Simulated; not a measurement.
Two isomers of C3H10SSi: A = `CC[SiH2]CS`, B = `CCS[SiH2]C`.

Program: an electronic-structure code. Geometries: PBE0-D4/def2-TZVP. ΔE: electronic, gas phase. CCSD(T)/CBS adds triple-zeta CCSD(T) − MP2 to the extrapolated MP2 energy (def2 sets, frozen cores). Functionals use def2-TZVPP. B3LYP here is the variant with VWN-RPA as its local correlation; programs differ in this. Each species was taken in one conformer, which may not be the lowest.

A:

Z-matrix (Å, degrees):
```
C
C 1 1.526
H 1 1.093 2 111.6
H 1 1.094 2 111.7 3 -120.0
H 1 1.093 2 111.4 3 120.1
Si 2 1.876 1 113.7 3 -178.3
H 2 1.095 1 110.7 3 58.9
H 2 1.095 1 110.3 3 -57.6
C 6 1.883 2 111.5 1 -54.8
H 6 1.487 2 110.7 1 -175.9
H 6 1.494 2 109.1 1 64.5
S 9 1.814 6 112.9 2 -57.8
H 9 1.092 6 112.4 2 68.0
H 9 1.093 6 108.8 2 -173.9
H 12 1.342 9 97.6 6 54.1
```

B:

```xyz
15

C    -2.258    0.611   -0.725
C    -1.783   -0.589    0.067
S    -0.419   -0.223    1.224
Si    1.228   -0.090   -0.121
C     2.782    0.011    0.904
H    -1.470    1.000   -1.372
H    -3.108    0.336   -1.356
H    -2.571    1.417   -0.059
H    -2.582   -0.977    0.701
H    -1.470   -1.404   -0.590
H     1.222   -1.295   -1.000
H     1.122    1.100   -1.012
H     2.761    0.891    1.550
H     2.890   -0.875    1.532
H     3.658    0.086    0.256
```

(1) Which is lower in electronic energy at CCSD(T)/CBS, and by how much? (An estimate is asked.)

(2) Give E(B) − E(A) in kJ/mol with CCSD(T)/def2-TZVPP, ωB97M-V, HF/def2-TZVPP, CCSD/def2-TZVPP, B3LYP-D4, PBE0-D4, MP2/def2-TZVPP. (Estimate.)

Largest T1 diagnostic: 0.010.

Results:

(1) The calculation gave: B, by 76.5 kJ/mol.

(2) Computed: CCSD(T)/def2-TZVPP -73.7, ωB97M-V -74.4, HF/def2-TZVPP -80.9, CCSD/def2-TZVPP -73.3, B3LYP-D4 -76.4, PBE0-D4 -78.3, MP2/def2-TZVPP -77.9. None reverses the order clearly.

In def2-TZVPP, CCSD(T) changes the Hartree–Fock value by +7.2 kJ/mol (the triples alone add −0.4 kJ/mol) and MP2 changes it by +3.0 kJ/mol.

Wall-clock times of runs on species here (15 atoms): PBE0-D4/def2-TZVPP single point (2 runs), 2.1 s each; B3LYP-D4/def2-TZVPP single point (2 runs), 2.6 to 2.7 s each; CCSD(T)/def2-TZVPP single point (2 runs), 4.6 to 4.9 s each; wB97M-V/def2-TZVPP single point (2 runs), 3.6 to 6 s each; PBE0-D4/def2-TZVP relaxation (2 runs), 13 to 26 s each. They ran on one NVIDIA H100 GPU, with 2 threads of AMD EPYC 7R13. The hosts and some GPUs were shared with other jobs. The program was a development build.
